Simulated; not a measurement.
Md, 101 electrons, occupied as [Rn] 5f13 7s2 (the NIST ground configuration). All-electron calculation, Dirac Kohn-Sham, LDA (Slater exchange, Perdew-Wang correlation), spin-unpolarised, spherical densities, point nucleus; open shells are shared between the two j in proportion to 2j + 1; speed of light set to 1370.36 atomic units (10 times the physical value, a model run). Program: a radial shooting solver on a logarithmic mesh with Libxc functionals.

Normalised radial functions P(r) = r R(r) (large component), r in bohr:

```
   r/bohr * 5d5/2, o 6s1/2, + 6p1/2 (the largest magnitude, 1.38, reaches the edge; | marks zero, & curves that meet)
0.0009565                             &o
 0.001122                             &o
 0.001328                             &o
 0.001558                             &o
 0.001829                             &o
 0.002163                             &o
 0.002538                             &o
 0.003003                             & o
 0.003524                             & o
 0.004168                             & o
 0.004892                             & o
  0.00574                             & o
 0.006791                             *+o
 0.007969                             *+o
 0.009427                             *+o
  0.01106                             *+o
  0.01309                             * &
  0.01536                             |&+
  0.01802                             o*+
  0.02132                            o| *+
  0.02502                           o | *+
  0.02959                          o  |  &
  0.03473                          o  |  + *
  0.04108                         o   |  +  *
  0.04821                          o  | +     *
  0.05657                           o +        *
  0.06692                            &|          *
  0.07853                          +  | o        *
   0.0929                         +   |   o     *
    0.109                         +   |    o  *
    0.129                          +  |  * o
   0.1513                          * +| o
   0.1776                    *       o| +
   0.2101               *        o    |    +
   0.2465             *        o      |     +
   0.2916                *      o     |    +
   0.3422                        *  o | +
   0.4049                          +  |   o *
   0.4751                     +       |        o      *
   0.5575                    +        |         o             *
   0.6595                      +      |      o                   *
    0.774                            &|                        *
   0.9156                    o        |     +             *
    1.074             o               |           + *
    1.271          o                  |       *       +
    1.492          o                  |   *             +
     1.75             o               | *             +
     2.07                  o          |*           +
     2.43                      o      *         +
    2.874                         o   *     +
    3.373                           o *   +
     3.99                            o* +
    4.682                             &+
    5.495                             &
      6.5                             &
    7.628                             &
    9.023                             &
    10.59                             &
    12.53                             &
     14.7                             &
```

5d5/2: eigenvalue -145.40 eV, 2 radial nodes at r = 0.141, 0.373 bohr, <r> = 0.734 bohr, 90 % of the charge inside 1.06 bohr. 6s1/2: eigenvalue -40.154 eV, 5 radial nodes at r = 0.0189, 0.0695, 0.169, 0.361, 0.765 bohr, <r> = 1.50 bohr, 90 % of the charge inside 2.15 bohr. 6p1/2: eigenvalue -23.577 eV, 4 radial nodes at r = 0.0592, 0.162, 0.361, 0.798 bohr, <r> = 1.71 bohr, 90 % of the charge inside 2.49 bohr.

Cost: the calculation behind this took 0.22 s of wall time on one thread (processor not recorded).
